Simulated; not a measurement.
Consider the ligand exchange at the Si–N bond: `NCN[SiH3]` + NH₃ → `N[SiH3]` + `NCN`.

Program: an electronic-structure code. Geometries: PBE0-D4/def2-TZVP. ΔE: electronic, gas phase. CCSD(T)/CBS adds triple-zeta CCSD(T) − MP2 to the extrapolated MP2 energy (def2 sets, frozen cores). This one scheme is used for every species. DFT in def2-TZVPP. B3LYP here is the variant with VWN-RPA as its local correlation; programs differ in this. One conformer a species, not always the lowest.

```
         level  ΔE (kcal/mol)
          PBE0            0.2
         B3LYP           -0.1
 HF/def2-TZVPP           -0.5
MP2/def2-TZVPP            1.2
```

(1) What does CCSD(T)/CBS give? (An estimate is asked.)

Largest T1 diagnostic among the species: 0.010.

Results:

(1) The program gave: +1.0 kcal/mol. The listed levels differ from it by -0.8, -1.1, -1.5, 0.2 kcal/mol.

The D4 term adds +1.2 kcal/mol with B3LYP and +0.7 kcal/mol with PBE0; it sums over pairs of atoms, weighted by their polarisabilities, and B3LYP, whose exchange is more repulsive, gets the larger term. In def2-TZVPP, CCSD(T) changes the Hartree–Fock value by +1.4 kcal/mol (the triples alone add +0.2 kcal/mol) and MP2 changes it by +1.7 kcal/mol.

CCSD(T)/CBS has its own doubt, a few kJ/mol and more with outer-core shells, so smaller differences from it don't rank the levels.

Wall times of runs on species here (4 to 12 atoms): PBE0-D4/def2-TZVPP single point (4 runs), 0.46 to 2.4 s each; CCSD(T)/def2-TZVPP single point (4 runs), 1.6 to 92 s each. They ran on 2 to 4 threads of various AMD EPYC and Arm Neoverse processors. The hosts were shared, so the times are rough. The program was a development build.
